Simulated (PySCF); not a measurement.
An unknown is described by computed data only.

Elements present: C, F, H and S. Monoisotopic mass: 139.9908 u.

| Property | Result |
| --- | --- |
| 13C NMR | chemical shifts (computed TMS as zero) by class: 261.2 (1 C), 167.6 (1 C), 134.5 (1 C), 56.2 (1 C) ppm [GIAO PBE0/pcSseg-1] |
| Polarisability | 72.7 au [PBE0/def2-SVPD] |
| 1H NMR | chemical shifts (computed TMS as zero) by class: 11.47 (1 H), 4.02 (2 H) ppm [GIAO PBE0/pcSseg-1] |
| NMR, other nuclei | isotropic shieldings of nuclei other than C and H, by class: 275 (1 F), 292 (1 F), 363 (1 F), -646 (1 S) ppm [GIAO PBE0/pcSseg-1] |
| UV, strongest line | among the 6 lowest singlet transitions: S5 at 6.36 eV (195 nm, f = 0.180) [TDDFT PBE0/def2-SVPD] |
| Triplet | lowest triplet excitation (Tamm–Dancoff): 1.86 eV [TDA PBE0/def2-SVPD] |
| Dipole | 1.49 D [PBE0/def2-SVPD] |
| UV, first state | lowest singlet excitation: 2.40 eV (517 nm, f = 0.000) [TDDFT PBE0/def2-SVPD] |
| Rotational structure | rotational constants A, B, C: 3.067, 0.854, 0.718 GHz [GFN2-xTB] |

Electronic properties: PySCF, gas phase, density fitting. Levels stand in brackets. The structure is a single GFN2-xTB conformer in the gas phase; no vibrational or solvent corrections. NMR classes are plain means over equivalent atoms (diastereotopic ones count apart unless rotation or inversion swaps them), as if these changed places fast.

Question: Which formula fits the mass and the elements?

Answer: C4H3F3S (calculated 139.9908). No other formula that holds each of these elements comes within 0.0003 u with a fitting electron parity and a possible valence count.

Question: What is the compound? Reason from the data.

Answer: Numbering: `[F:1][C:2]([F:3])=[C:4]([F:5])[CH2:6][CH:7]=[S:8]`. Its formula, C4H3F3S, gives 2 degrees of unsaturation: 0 rings and 2 π bonds in the structure found. 4 carbons fall into 4 classes; from least to most shielded: thiocarbonyl carbon [C7] (261.2 ppm), =CF2 carbon [C2] (167.6 ppm), vinylic C–F carbon [C4] (134.5 ppm), allylic carbon [C6] (56.2 ppm). Hydrogen classes from least to most shielded: 1 H on a thiocarbonyl carbon, C7 (11.47 ppm), 2 H on an allylic carbon, C6 (4.02 ppm). The other shieldings belong to: 275 ppm, vinyl fluorine [F3]; 292 ppm, vinyl fluorine [F1]; 363 ppm, vinyl fluorine [F5]; -646 ppm, thiocarbonyl sulfur [S8]. S1 is mainly HOMO→LUMO (weight 0.98); the largest Löwdin shares of the orbital it empties are 0.70 on the thiocarbonyl sulfur, 0.14 on the thiocarbonyl carbon and 0.04 on the allylic carbon, of the orbital it fills 0.44 on the thiocarbonyl sulfur, 0.41 on the thiocarbonyl carbon and 0.05 on the allylic carbon. The optimised geometry has point group C1 and is an asymmetric top. Structure: `FC(F)=C(F)CC=S`. Computed isomers that give other values at the same levels: `FC(F)(F)SC1=CC1` (13C chemical shifts (computed TMS as zero) by class: 142.1 (1 C), 121.5 (1 C), 109.0 (1 C), 15.5 (1 C) ppm); `CC(=C=S)C(F)(F)F` (rotational constant A: 2.892 GHz; this holds for the one conformer computed). The assignments are read from this structure; whether some other isomer fits the data as well wasn't checked.

Shape of the structure used: `[F:1][C:2]([F:3])=[C:4]([F:5])[CH2:6][CH:7]=[S:8]`: C2–C4–C6–C7 -110°, C4–C6–C7–S8 133°.

Run times: 4 timed runs behind this (inputs of 11 atoms) took 18 to 40 s of wall time each, on one thread of Arm Neoverse V1 or Arm Neoverse V2 (where recorded). Among them: PBE0/pcSseg-1 NMR shielding (2 runs), 18 to 19 s each; TDDFT PBE0/def2-SVPD, 25 s. This isn't a like-for-like benchmark. Some hosts were shared, so the times are rough.
